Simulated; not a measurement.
Reactions of C4H6O (`C#COCC`).

Isolated molecules relaxed with PBE0-D4/def2-TZVP; ΔE leaves out vibrations. CCSD(T)/CBS is the MP2 limit (def2-TZVPP, def2-QZVPP) plus CCSD(T) − MP2 in def2-TZVPP, frozen cores. This one scheme is used for every species, atoms too. Functionals use def2-TZVPP. No spin–orbit coupling; open shells (•) take unrestricted orbitals. Spin–orbit coupling would lower the free atoms: a little for C, O. Elements past krypton have def2 core potentials. For Ge, Se, Sn outer-core shells are correlated without core-valence functions, so the limit isn't a true one: a few kJ/mol of doubt a bond, and 10 to 20 or more in all where bonds break to atoms. Scalar relativity is left out up to krypton. Each species was taken in one conformer, which may not be the lowest.

| reaction | CCSD(T)/CBS(def2) (kJ/mol) |
| --- | --- |
| `C#COCC` + `[Cl][SnH2][SeH]` → `C[Se][SnH2][Cl]` + `C#COC` | ? |
| `C#COCC` → 4 C• + 6 H• + O• | ? |
| `C#COCC` + H₂ → `C#COC` + CH₄ | -53 |
| `C#COCC` → `C#CCOC` | ? |
| `C#COCC` → `C=C=CCO` | -65 |
| `C#COCC` → `CC#COC` | 1 |
| `C#COCC` → `C#CO` + `C=C` | 80 |
| `C#COCC` + `[OH][GeH2][SiH3]` → `C#C[O][GeH2][SiH3]` + `CCO` | -6 |
| `C#COCC` → `CC1(O)C=C1` | -10 |

Question: Fill in the missing values. (Best estimate.)

Answer: the program gave: `C#COCC` + `[Cl][SnH2][SeH]` → `C[Se][SnH2][Cl]` + `C#COC`: +19.1 kJ/mol; `C#COCC` → 4 C• + 6 H• + O•: +4519.5 kJ/mol; `C#COCC` → `C#CCOC`: -4.6 kJ/mol.

Largest T1 diagnostic: 0.013, for `C#C[O][GeH2][SiH3]`.

Wall-clock times of runs on species here (2 to 11 atoms): PBE0-D4/def2-TZVPP single point (15 runs), 0.05 to 4.6 s each; PBE0-D4/def2-TZVP relaxation (15 runs), 0.15 to 36 s each; MP2/def2-QZVPP single point (10 runs), 13 to 34 s each; PBE0-D4/def2-TZVP vibrational analysis (12 runs), 0.15 s to 4 min each. They ran on 2 to 4 threads of various AMD EPYC, Arm Neoverse and Intel Xeon processors (where recorded). Some hosts were shared, and the program was a development build.
